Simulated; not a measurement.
Results of a calculation; reference values are marked as such.
Species: neutral bohrium. Configuration: [Rn] 5f14 6d5 7d2 (not the ground configuration).

Level of theory: scalar-relativistic Kohn-Sham, PBE, spin-polarised, spherical densities, point nucleus; open shells are filled with parallel spins first (spin-orbit coupling, left out, can overturn this in heavy ions) (a radial shooting solver on a logarithmic mesh with Libxc functionals).

Energy parts (hartree):
total: -41568.5399
kinetic: 53654.7640
electron-nucleus: -109572.9481
Hartree: 14975.9533
exchange-correlation: -626.3092

Orbitals (lengths in bohr, moments of r in powers of bohr; <r^-3> diverges for s and p1/2; r(max) is where P^2 peaks):
orbital,occ.,eigenvalue (hartree),<r>,<r^2>,<r^-3>,r(max)
1s down,1,-6276.911,0.01062,0.0001632,-,0.005884
1s up,1,-6276.911,0.01062,0.0001632,-,0.005884
2s up,1,-1249.986,0.04463,0.002391,-,0.03729
2s down,1,-1249.982,0.04463,0.002391,-,0.03729
2p up,3,-963.3495,0.04412,0.002397,93470,0.03390
2p down,3,-963.3454,0.04412,0.002397,93470,0.03390
3s up,1,-330.5331,0.1161,0.01549,-,0.1073
3s down,1,-330.5318,0.1161,0.01549,-,0.1073
3p up,3,-253.6404,0.1247,0.01808,24120,0.1147
3p down,3,-253.6391,0.1247,0.01808,24120,0.1147
3d up,5,-203.4206,0.1146,0.01533,2256,0.09468
3d down,5,-203.4177,0.1146,0.01533,2256,0.09468
4s up,1,-91.94414,0.2482,0.06955,-,0.2379
4s down,1,-91.94063,0.2482,0.06955,-,0.2379
4p up,3,-67.07028,0.2758,0.08631,6853,0.2632
4p down,3,-67.06718,0.2758,0.08631,6852,0.2632
4d up,5,-47.93481,0.2847,0.09308,600.3,0.2657
4d down,5,-47.93104,0.2847,0.09308,600.3,0.2658
4f up,7,-29.48881,0.2720,0.08549,140.3,0.2251
4f down,7,-29.48528,0.2720,0.08548,140.3,0.2251
5s up,1,-22.78608,0.4952,0.2741,-,0.4777
5s down,1,-22.77735,0.4952,0.2742,-,0.4777
5p up,3,-14.65406,0.5697,0.3641,1878,0.5431
5p down,3,-14.64678,0.5697,0.3642,1877,0.5432
5d up,5,-7.86017,0.6492,0.4778,142.0,0.6002
5d down,5,-7.85328,0.6489,0.4772,142.0,0.6003
6s up,1,-3.93700,1.053,1.236,-,0.9734
6s down,1,-3.89456,1.045,1.217,-,0.9703
6p up,3,-1.95151,1.336,2.003,316.8,1.194
6p down,3,-1.86441,1.320,1.956,330.0,1.183
5f up,7,-1.64258,0.8341,0.8229,21.39,0.6862
5f down,7,-1.62199,0.8262,0.8043,21.66,0.6856
6d up,5,-0.49244,2.004,4.628,12.01,1.643
6d down,0,-0.36968,2.020,4.735,12.25,1.621
7d up,2,-0.04973,7.441,62.17,0.5733,6.636

The highest occupied level is 7d up at -1.353 eV. The configuration is held as typed, so some empty levels lie below it. The density falls to 0.001 e/bohr^3 at r = 4.52 bohr.

Run time: the calculation behind this needed 0.34 s (wall time) on one thread (processor not recorded).
